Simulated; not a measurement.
The numbers below are computed, except where a source is named.
Species: Fm VII. Configuration: [Rn] 5f8. Code: a radial shooting solver on a logarithmic mesh with Libxc functionals. Model: scalar-relativistic Kohn-Sham, LB94 model potential, spin-polarised, spherical densities, finite nucleus; open shells are filled with parallel spins first (spin-orbit coupling, left out, can overturn this in heavy ions); Fermi nuclear charge, rms radius 5.89 fm (estimated from 0.836 A^(1/3) + 0.57 fm).

X-ray form factor f0, the Fourier transform of the density (f0(0) = 94):

sin(theta)/lambda (1/angstrom),f0 (electrons)
0.05,93.294
0.1,91.262
0.15,88.144
0.2,84.272
0.25,79.996
0.3,75.625
0.4,67.417
0.5,60.476
0.6,54.764
0.8,45.900
1,39.245
1.25,32.900
1.5,27.862
2,20.281

Run time: the calculation behind this took 0.38 s of wall time on one thread (processor not recorded).
